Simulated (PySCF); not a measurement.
Molecule: SMILES Nc1cccnc1, C₅H₆N₂.

Mapped SMILES: `[NH2:1][c:2]1[cH:3][cH:4][cH:5][n:6][cH:7]1`. Hydrogens are named by the atom that carries them.

Geometry PBE0-D3(BJ)/def2-SVP throughout; GIAO in PySCF 2.14, gas phase, one conformer, non-relativistic; equivalent atoms averaged; functional PBE0.

Problem. How do the shifts δ (against NH3, TMS at the same level) depend on the basis set? (a selection of nuclei; ppm; last column core-seconds on shared hosts with different chips, so compare them loosely)

Solution. 
```
    basis set  functions     N6     C5     C2     C4     C3  H(C5)  H(C7)  H(C4)  H(C3)  core-s
       STO-3G         41  267.9  114.1  113.0  106.8  100.9   8.05   7.63   6.86   6.14     3.3
     pcSseg-0         75  389.2  150.4  149.5  133.3  125.8   8.44   8.42   7.02   6.49     7.2
        6-31G         75  333.8  133.7  134.6  120.2  113.4   8.30   8.20   7.11   6.55     6.7
       6-31G*        110  316.2  132.1  133.3  117.9  111.7   7.96   7.85   6.80   6.37      11
      cc-pVDZ        128  341.8  136.7  140.5  123.5  116.1   8.02   7.97   6.83   6.49      13
     def2-SVP        128  342.3  135.5  138.6  121.6  114.9   7.75   7.80   6.77   6.44      11
     pcSseg-1        149  366.0  143.7  146.2  128.6  122.0   8.08   8.11   6.96   6.73      12
  aug-cc-pVDZ        215  336.2  138.1  140.3  122.4  116.2   8.26   8.30   7.19   6.89      28
6-311+G(2d,p)        225  351.8  142.2  145.3  126.5  120.9   8.18   8.25   7.10   6.84      26
    def2-TZVP        253  360.6  143.2  147.5  128.0  122.0   8.18   8.21   7.10   6.80      36
      cc-pVTZ        294  359.3  142.3  146.2  127.4  120.9   8.15   8.16   7.09   6.78      43
     IGLO-III        305  363.0  146.9  150.5  131.3  125.1   8.19   8.24   7.09   6.84      45
```

Problem. Which nucleus among those listed moves most, in ppm?

Solution. N6 (pyridine-type ring nitrogen): from 267.9 ppm with STO-3G to 389.2 ppm with pcSseg-0. The smallest spread is 0.42 ppm, at H(C4). Proton shifts span only some 12 ppm, so a few tenths of a ppm matter as much there as several ppm in carbon.

Problem. Taking the largest basis, IGLO-III (305 functions), as the yardstick, rank the others by their worst heavy-atom deviation.

Solution. def2-TZVP 3.8 ppm (253 functions), pcSseg-1 4.3 ppm (149 functions), cc-pVTZ 4.6 ppm (294 functions), 6-311+G(2d,p) 11.2 ppm (225 functions), def2-SVP 20.7 ppm (128 functions), cc-pVDZ 21.2 ppm (128 functions), pcSseg-0 26.2 ppm (75 functions), aug-cc-pVDZ 26.8 ppm (215 functions), 6-31G 29.2 ppm (75 functions), 6-31G* 46.8 ppm (110 functions), STO-3G 95.1 ppm (41 functions).

A small basis that lands close on one nucleus may do so by chance; judge by the trend and by all nuclei.
